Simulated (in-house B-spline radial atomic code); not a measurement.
Orbital energies and mean radii along the 4-electron series, configuration [He] 2s2. The effective charge is n√(-2ε), a non-relativistic measure. Computed with a radial B-spline atomic code at the basis-set limit: Dirac-Hartree-Fock, average of the configuration, finite nuclei.

For ions that NIST doesn't list, the configuration is carried over from the isoelectronic series.

```csv
ion,Z,energy of 2s1/2 (Eh),mean radius of 2s1/2 (bohr),energy of 1s1/2 (Eh),mean radius of 1s1/2 (bohr),effective charge of 2s1/2
Db101+,105,-1675.06,0.044014,-6537.22,0.011009,115.76
Sg102+,106,-1718.47,0.04328,-6696.57,0.010827,117.25
Bh103+,107,-1762.94,0.042554,-6859.37,0.010647,118.76
Hs104+,108,?,?,?,?,?
Mt105+,109,?,?,?,?,?
Ds106+,110,-1903.06,0.04043,-7369.12,0.010119,123.39
Rg107+,111,-1952.22,0.039736,-7546.95,0.0099465,124.97
Cn108+,112,?,?,?,?,?
Fl110+,114,-2107.54,0.037699,-8104.96,0.0094382,129.85
Mc111+,115,-2162.19,0.037032,-8300.05,0.0092713,131.52
Lv112+,116,-2218.3,0.036373,-8499.59,0.0091061,133.22
Ts113+,117,-2276.04,0.035719,-8704.23,0.0089418,134.94
Og114+,118,-2335.44,0.03507,-8913.99,0.0087788,136.69
```

**Question.** Fill in the row of Hs104+.

**Answer.** energy of 2s1/2 (Eh): -1808.55; mean radius of 2s1/2 (bohr): 0.041837; energy of 1s1/2 (Eh): -7025.84; mean radius of 1s1/2 (bohr): 0.010469; effective charge of 2s1/2: 120.28.

**Question.** Fill in the row of Mt105+.

**Answer.** energy of 2s1/2 (Eh): -1855.19; mean radius of 2s1/2 (bohr): 0.04113; energy of 1s1/2 (Eh): -7195.52; mean radius of 1s1/2 (bohr): 0.010293; effective charge of 2s1/2: 121.83.

**Question.** Fill in the row of Cn108+.

**Answer.** energy of 2s1/2 (Eh): -2002.63; mean radius of 2s1/2 (bohr): 0.03905; energy of 1s1/2 (Eh): -7728.67; mean radius of 1s1/2 (bohr): 0.0097756; effective charge of 2s1/2: 126.57.

**Question.** How does the screening of 2s1/2 change?

**Answer.** Z less the effective charge goes from -10.76 at Z = 105 to -18.69 at Z = 118.

Timing: 13 timed runs behind this took 0.07 to 0.45 s of wall time each (median 0.16 s), on one thread (processor not recorded).
